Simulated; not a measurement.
(Me2In-mu-CCH)2 (C8H14In2), 24 atoms. Hardware: 2 threads of AMD EPYC 7R13 on a shared host and a share (18 GiB) of an NVIDIA H100 80GB HBM3.

In the def2 sets In takes a core potential; there is no spin–orbit coupling. Correlated methods freeze 16 core orbitals; core or outer-core shells of In are correlated, in sets that lack core-valence functions. Single mean-field runs in def2-TZVP are fitted with def2-universal-jkfit.

**Question.** How many basis functions does each of these runs have, and roughly what does it cost? PBE0-D4/def2-TZVP, charge 1 doublet, energy, from earlier orbitals; LC-ωPBE (ω = 0.15 bohr⁻¹)/def2-SVP, charge 1 doublet at the geometry of the charge 0 singlet, energy, from earlier orbitals; RPA@PBE/def2-TZVP, charge 0 singlet, energy, from earlier orbitals; BLYP-D4/def2-TZVP, charge 0 singlet, energy and forces, from earlier orbitals; r2SCAN-D4/def2-TZVP, charge 0 singlet, energy and forces, from earlier orbitals; PBE-D4/def2-TZVP, charge 1 doublet, energy, from earlier orbitals; LC-ωPBE (ω = 0.10 bohr⁻¹)/def2-SVP, charge -1 doublet at the geometry of the charge 0 singlet, energy, from earlier orbitals; CCSD(T)/def2-SVP, charge 0 singlet, energy, from earlier orbitals; LC-ωPBE (ω = 0.30 bohr⁻¹)/def2-SVP, charge -1 doublet at the geometry of the charge 0 singlet, energy, from earlier orbitals; PBE-D4/def2-SVP, charge 0 singlet, energy, from earlier orbitals; PBE-D4/def2-TZVP, charge 0 singlet, energy, from earlier orbitals; PBE0-D4/def2-SVP, charge 0 singlet, energy, from earlier orbitals.

**Answer.** Other jobs shared the machine, so times can vary by a factor of up to 3.

| run | functions | fitting or Cholesky vectors | wall time | peak host memory (GiB) |
| --- | --- | --- | --- | --- |
| PBE-D4/def2-TZVP, charge 0 singlet, energy, from earlier orbitals | 432 | 1288 | 2.7 s | 0.86 |
| PBE0-D4/def2-TZVP, charge 1 doublet, energy, from earlier orbitals | 432 | 1288 | 2.9 s | 0.94 |
| PBE-D4/def2-TZVP, charge 1 doublet, energy, from earlier orbitals | 432 | 1288 | 2.9 s | 0.94 |
| PBE-D4/def2-SVP, charge 0 singlet, energy, from earlier orbitals | 234 | 2708 | 3 s | 0.91 |
| BLYP-D4/def2-TZVP, charge 0 singlet, energy and forces, from earlier orbitals | 432 | 1288 | 3.4 s | 0.88 |
| LC-ωPBE (ω = 0.15 bohr⁻¹)/def2-SVP, charge 1 doublet at the geometry of the charge 0 singlet, energy, from earlier orbitals | 234 | 2708 | 3.5 s | 0.95 |
| LC-ωPBE (ω = 0.10 bohr⁻¹)/def2-SVP, charge -1 doublet at the geometry of the charge 0 singlet, energy, from earlier orbitals | 234 | 2708 | 3.6 s | 1.1 |
| r2SCAN-D4/def2-TZVP, charge 0 singlet, energy and forces, from earlier orbitals | 432 | 1288 | 4.3 s | 0.91 |
| PBE0-D4/def2-SVP, charge 0 singlet, energy, from earlier orbitals | 234 | 2810 | 4.6 s | 0.92 |
| RPA@PBE/def2-TZVP, charge 0 singlet, energy, from earlier orbitals | 432 | 3246 | 4.9 s | 2.4 |
| CCSD(T)/def2-SVP, charge 0 singlet, energy, from earlier orbitals | 234 | 2580 | 9.5 s | 0.86 |
| LC-ωPBE (ω = 0.30 bohr⁻¹)/def2-SVP, charge -1 doublet at the geometry of the charge 0 singlet, energy, from earlier orbitals | 234 | 2708 | 11 s | 1.1 |
